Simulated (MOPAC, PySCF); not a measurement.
cyclo[12]carbon `C1#CC#CC#CC#CC#CC#C1`, neutral singlet in the gas phase. The geometry is a symmetric top (two equal second moments of its nuclear charge) and had no frequency check at the DFT level, so a distortion to lower symmetry isn't ruled out.

Cartesian coordinates (Å):
SMILES: C1C#CC#CC#CC#CC#CC#1
```xyz
12

C     -2.0452     1.2557     0.0005
C     -1.2938     2.2386    -0.0056
C      0.0650     2.3988    -0.0096
C      1.2919     2.2401    -0.0120
C      2.1099     1.1431    -0.0097
C      2.5853     0.0010    -0.0066
C      2.0450    -1.2560    -0.0009
C      1.2942    -2.2394     0.0046
C     -0.0647    -2.3989     0.0092
C     -1.2915    -2.2393     0.0123
C     -2.1099    -1.1428     0.0105
C     -2.5863    -0.0010     0.0073
```
Charge 0, multiplicity 1.

All levels are single points at this geometry (CAM-B3LYP-D3(BJ)/def2-SVP); Pople sets use spherical d functions. Orbital energies aren't observables, and empty levels follow the basis.

```json
[
 {"level": "CAM-B3LYP-D3(BJ)/def2-SVP in PySCF", "HOMO (eV)": "-7.64", "LUMO (eV)": "-2.67", "gap (eV)": "4.97", "dipole (D)": "0.00", "vertical IE, Delta-SCF (eV)": "8.42"},
 {"level": "PBE-D3(BJ)/def2-SVP in PySCF", "HOMO (eV)": "-5.62", "LUMO (eV)": "-4.39", "gap (eV)": "1.23", "dipole (D)": "0.00", "vertical IE, Delta-SCF (eV)": "8.04"},
 {"level": "PBE0-D3(BJ)/def2-SVP in PySCF", "HOMO (eV)": "-6.61", "LUMO (eV)": "-3.78", "gap (eV)": "2.83", "dipole (D)": "0.00", "vertical IE, Delta-SCF (eV)": "8.33"},
 {"level": "B3LYP/6-31G* in PySCF", "HOMO (eV)": "-6.01", "LUMO (eV)": "-3.50", "gap (eV)": "2.51", "dipole (D)": "0.00", "vertical IE, Delta-SCF (eV)": "7.91"},
 {"level": "PBE/6-31G* in PySCF", "HOMO (eV)": "-5.32", "LUMO (eV)": "-4.10", "gap (eV)": "1.22", "dipole (D)": "0.00", "vertical IE, Delta-SCF (eV)": "7.78"},
 {"level": "HF/6-31G* in PySCF", "HOMO (eV)": "-8.43", "LUMO (eV)": "-0.14", "gap (eV)": "8.29", "dipole (D)": "0.00", "vertical IE, Delta-SCF (eV)": "–"},
 {"level": "AM1 in MOPAC", "HOMO (eV)": "-9.18", "LUMO (eV)": "-1.98", "gap (eV)": "7.20", "dipole (D)": "0.00", "vertical IE, Delta-SCF (eV)": "–"},
 {"level": "PM3 in MOPAC", "HOMO (eV)": "-9.11", "LUMO (eV)": "-2.02", "gap (eV)": "7.09", "dipole (D)": "0.00", "vertical IE, Delta-SCF (eV)": "–"},
 {"level": "PM7 in MOPAC", "HOMO (eV)": "-9.39", "LUMO (eV)": "-2.17", "gap (eV)": "7.22", "dipole (D)": "0.00", "vertical IE, Delta-SCF (eV)": "–"}
]
```
